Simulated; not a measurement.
Reactions of `[SiH3][SnH]([Cl])[Cl]`.

Calculated with an electronic-structure code (gas phase, PBE0-D4/def2-TZVP geometries, no zero-point term in ΔE). CCSD(T)/CBS adds triple-zeta CCSD(T) − MP2 to the extrapolated MP2 energy (def2 sets, frozen cores). This one scheme is used for every species. Elements past krypton have def2 core potentials. For Br, Sn outer-core shells are correlated without core-valence functions, which leaves a few kJ/mol of doubt a bond. Scalar relativity is left out up to krypton. One conformer a species, not always the lowest.

Order these by ΔE at CCSD(T)/CBS, lowest first. (Best estimate.)
A. `[SiH3][SnH]([Cl])[Cl]` + `OC(O)O` → `OC(O)[SiH3]` + `[OH][SnH]([Cl])[Cl]`
B. `[SiH3][SnH]([Cl])[Cl]` + `CS[Si]O` → `CS[Si]O[SiH3]` + `[Cl][SnH2][Cl]`
C. `[SiH3][SnH]([Cl])[Cl]` + `C[O][Sn]([CH3])([SH])[Cl]` → `[CH3][SnH]([SiH3])[Cl]` + `C[O][Sn]([SH])([Cl])[Cl]`
D. `[SiH3][SnH]([Cl])[Cl]` + `CBC` → `[Cl][SnH2][Cl]` + `CB(C)[SiH3]`
E. `[SiH3][SnH]([Cl])[Cl]` + `[CH3][Al]([SiH3])[Br]` → `[Cl][SnH]([Cl])[Br]` + `[CH3][Al]([SiH3])[SiH3]`
F. `[SiH3][SnH]([Cl])[Cl]` + `O[SiH](O)S` → `O[SiH](O)S[SiH3]` + `[Cl][SnH2][Cl]`
G. `[SiH3][SnH]([Cl])[Cl]` + CH₃SH → `C[S][SnH]([Cl])[Cl]` + SiH₄

B (-52.9 kJ/mol), G (-35.1 kJ/mol), F (-25.8 kJ/mol), A (+10.4 kJ/mol), C (+20.1 kJ/mol), D (+57.8 kJ/mol), E (+106.3 kJ/mol).

Largest T1 diagnostic: 0.014, for `CS[Si]O[SiH3]`.

Wall-clock times of runs on species here: PBE0-D4/def2-TZVP vibrational analysis (14 runs), 7.5 s to 3 min each. They ran on 2 to 4 threads of various AMD EPYC, Arm Neoverse and Intel Xeon processors (where recorded), plus one NVIDIA H100 GPU for 2 of the runs. Some shared hosts and GPUs; development build.
